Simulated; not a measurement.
Values are calculated unless marked as measured or tabulated.
Th III, configuration [Rn] 5f1 6d1. Code: a radial shooting solver on a logarithmic mesh with Libxc functionals. Model: scalar-relativistic Kohn-Sham, PBE, spin-polarised, spherical densities, point nucleus; open shells are filled with parallel spins first (spin-orbit coupling, left out, can overturn this in heavy ions).

Radial electron density D(r) = 4 pi r^2 rho(r):

```
   r/bohr * D(r) (the largest magnitude, 175, reaches the edge; | marks zero)
0.0008884 |    *
 0.001034 |      *
 0.001214 |       *
 0.001413 |         *
 0.001645 |           *
 0.001915 |             *
 0.002247 |                *
 0.002616 |                   *
 0.003046 |                      *
 0.003574 |                         *
 0.004161 |                             *
 0.004844 |                                *
 0.005684 |                                   *
 0.006617 |                                      *
 0.007703 |                                       *
 0.008968 |                                        *
  0.01052 |                                       *
  0.01225 |                                      *
  0.01426 |                                    *
  0.01674 |                                   *
  0.01949 |                                   *
  0.02268 |                                     *
  0.02662 |                                         *
  0.03099 |                                               *
  0.03608 |                                                   *
    0.042 |                                                      *
  0.04929 |                                                     *
  0.05738 |                                                 *
   0.0668 |                                            *
  0.07839 |                                          *
  0.09126 |                                             *
   0.1062 |                                                  *
   0.1247 |                                                    *
   0.1451 |                                               *
    0.169 |                                       *
   0.1967 |                                *
   0.2308 |                               *
   0.2687 |                                   *
   0.3128 |                                    *
   0.3671 |                               *
   0.4274 |                       *
   0.4975 |               *
   0.5839 |            *
   0.6797 |          *
   0.7913 |         *
   0.9212 |       *
    1.081 |    *
    1.258 |   *
    1.465 |  *
    1.719 | *
    2.002 | *
     2.33 |*
    2.734 |*
    3.183 *
    3.706 *
    4.314 *
    5.063 *
    5.894 *
    6.861 *
    8.052 *
```

D(r) has 4 maxima, at r = 0.00897, 0.0437, 0.122, 0.303 bohr, and minima at 0.0178, 0.0771, 0.217 bohr, inside which lie 1.84, 10.86, 30.14 electrons.

Cost: the run behind this needed 0.39 s of wall time on one thread (processor not recorded).
